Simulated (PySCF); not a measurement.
H$_{2}$Cl$_{3}$FOSi$_{2}$ (SMILES F[SiH2]O[Si](Cl)(Cl)Cl), singlet, at a GFN2-xTB geometry, atoms displaced at random by about 0.03 Å a coordinate.

The PySCF input:
```python
from pyscf import gto, scf, dft

mol = gto.M(
    atom='''
Si    2.250508   -0.732371    1.015517
F     3.078162    0.519043    0.498413
O     0.717764   -0.504083    0.405165
Si   -0.684655    0.000590   -0.181349
Cl   -1.698980   -1.574424   -0.825637
Cl   -1.651005    0.994451    1.248070
Cl   -0.224619    1.242610   -1.762918
H     2.043694   -0.546502    2.492132
H     2.732768   -1.934200    0.493815
''',
    basis='sto-3g',
    charge=0,
    spin=0,
    verbose=3,
)

mf = dft.RKS(mol)
mf.xc = 'pbe'
mf.kernel()
g = mf.nuc_grad_method()
grad = g.kernel()
```

Question: What does this run give for the total energy, number of basis functions, Mulliken (on the basis functions themselves) charges in atom order, HOMO energy, HOMO-LUMO gap, dipole moment?

Answer: 
```json
{
  "total_energy": "-2110.6970 Eh",
  "number_of_basis_functions": "57",
  "Mulliken (on the basis functions themselves) charges in atom order": "Si1 0.81, F2 -0.21, O3 -0.49, Si4 0.97, Cl5 -0.28, Cl6 -0.28, Cl7 -0.30, H8 -0.11, H9 -0.11",
  "HOMO energy": "-4.19 eV",
  "HOMO-LUMO gap": "5.37 eV",
  "dipole_moment": "3.91 D"
}
```
